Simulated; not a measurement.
Input file:

```yaml
crystal:
  periodic: [false, false, false]
  atoms:
    - { symbol: Ta, position_ang: [0.0, 0.0, 0.0] }
    - { symbol: O, position_ang: [2.37, 0.0, 0.0] }
    - { symbol: H, position_ang: [2.7071, -0.5308, 0.7903] }
    - { symbol: "N", position_ang: [0.0, 0.0, 2.16] }
    - { symbol: H, position_ang: [-0.2456, -0.8845, 2.69] }
    - { symbol: H, position_ang: [0.2456, 0.8845, 2.69] }
    - { symbol: Cl, position_ang: [0.0, 0.0, -2.47] }
    - { symbol: Cl, position_ang: [-1.235, 2.139, 0.0] }
    - { symbol: F, position_ang: [-0.965, -1.6714, 0.0] }
    - { symbol: S, position_ang: [0.8829, 2.3648, -1.2117] }
    - { symbol: H, position_ang: [2.002, 2.0925, -2.0076] }
    - { symbol: H, position_ang: [2.1262, 1.2063, -0.6181] }
basis:
  gaussian: { orbitals: def2-SVP }
hamiltonian:
  xc: pbe
relax:
  f_tol: 0.15
  max_steps: 25
  restrain:
    - { distance: [0, 9], at: 3.7, k: 30.0 }
    - { distance: [11, 1], at: 2.21, k: 30.0 }
    - { distance: [0, 1], at: 2.02, k: 30.0 }
    - { distance: [11, 9], at: 1.4, k: 30.0 }
output:
  orbitals: {}
```

Launched with:

```bash
$ dft run input.yaml --threads 4 --pin off --max-ram 5120MiB --backend cpu --events-out ev --progress --plain --runs-dir out
```

Hardware: 4 threads of Arm Neoverse V1, with other jobs on the host.

**Question.** Roughly how long does this run take, and how much memory?

**Answer.** 79 s, with a peak of 0.25 GiB, for 21 ionic steps.
